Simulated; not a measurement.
Gas-phase electronic energies from the program, PBE0-D4/def2-TZVP geometries. CCSD(T)/CBS adds triple-zeta CCSD(T) − MP2 to the extrapolated MP2 energy (def2 sets, frozen cores). This one scheme is used for every species. DFT in def2-TZVPP. B3LYP here is the variant with VWN-RPA as its local correlation; programs differ in this. One conformer a species, not always the lowest.

`CCB(N)F` + H₂S → `CCB(F)S` + NH₃  (ligand exchange at a B–N bond)

`CCB(N)F`:

Z-matrix (Å, degrees):
```
C
C 1 1.529
H 1 1.092 2 111.7
H 1 1.092 2 111.0 3 -120.3
H 1 1.093 2 111.4 3 120.2
B 2 1.571 1 113.3 3 176.2
H 2 1.098 1 108.9 3 56.8
H 2 1.095 1 110.3 3 -58.8
F 6 1.348 2 118.6 1 -49.5
N 6 1.396 2 124.5 1 130.7
H 10 1.003 6 122.9 2 -0.7
H 10 1.006 6 122.6 2 178.8
```

H₂S:

```xyz
3

S    -0.406   -0.444   -0.147
H    -0.006    0.103    1.010
H     0.413    0.341   -0.863
```

`CCB(F)S`:

Z-matrix (Å, degrees):
```
C
C 1 1.529
H 1 1.093 2 111.3
H 1 1.092 2 111.3 3 -119.9
H 1 1.092 2 111.2 3 119.8
B 2 1.563 1 113.7 3 -64.5
H 2 1.100 1 109.2 3 177.2
H 2 1.094 1 110.8 3 61.3
S 6 1.805 2 121.4 1 136.5
F 6 1.333 2 119.9 1 -44.2
H 9 1.344 6 96.6 2 177.8
```

NH₃:

Z-matrix (Å, degrees):
```
N
H 1 1.013
H 1 1.013 2 107.1
H 1 1.013 2 107.1 3 -114.5
```

```
             level  ΔE (kJ/mol)  difference from CCSD(T)/CBS
        r2SCANh-D4         45.3                         -1.2
          BHLYP-D4         53.6                          7.1
           ωB97X-V         48.1                          1.6
          PBE-QIDH         46.5                          0.0
              BLYP         49.0                          2.5
             B3LYP         52.1                          5.6
RPA@PBE/def2-TZVPP         47.7                          1.2
      MP2/def2-SVP         53.5                          7.0
     CCSD/def2-SVP         57.8                         11.3
  CCSD(T)/def2-SVP         55.4                          8.9
    MP2/def2-TZVPP         44.9                         -1.6
SCS-MP2/def2-TZVPP         48.2                          1.7
   CCSD/def2-TZVPP         51.2                          4.7
CCSD(T)/def2-TZVPP         47.9                          1.4
      HF/CBS(def2)         60.3                         13.8
     MP2/CBS(def2)         43.5                         -3.0
       CCSD(T)/CBS         46.5                            0
```

Question: What do rigid-rotor, harmonic-oscillator terms from PBE0-D4/def2-TZVP frequencies (298.15 K, 1 bar) make of the CCSD(T)/CBS value? (Best estimate.)

Answer: The calculation gave: ΔZPE = +4.4 kJ/mol, ΔH = +51.5 kJ/mol, ΔS = 0 J/(mol·K), ΔG = +51.5 kJ/mol. Modes under 50 cm⁻¹ make the entropy rough.

Largest T1 diagnostic among the species: 0.012.

At CCSD(T), def2-SVP lies +8.9 kJ/mol from the extrapolated value and def2-TZVPP +1.4 kJ/mol. From r2SCAN to r2SCAN0 (25 % exact exchange), in def2-TZVPP and without D4, ΔE moves by +3.2 kJ/mol.

CCSD(T)/CBS has its own doubt, a few kJ/mol and more with outer-core shells, so smaller differences from it don't rank the levels.

Wall-clock times of runs on species here (3 to 12 atoms): PBE0-D4/def2-TZVPP single point (4 runs), 0.25 to 2.4 s each; CCSD(T)/def2-SVP single point (4 runs), 0.15 to 4.5 s each; r2SCANh-D4/def2-TZVPP single point (4 runs), 0.4 to 4.1 s each; wB97X-V/def2-TZVPP single point (4 runs), 0.45 to 6.5 s each; CCSD(T)/def2-TZVPP single point (4 runs), 0.3 s to 2.2 min each; PBE0-D4/def2-TZVP vibrational analysis (4 runs), 2.9 s to 2.1 min each. They ran on 2 to 4 threads of AMD EPYC 7R13 or Arm Neoverse V2 (where recorded). Some hosts were shared, and the program was a development build.
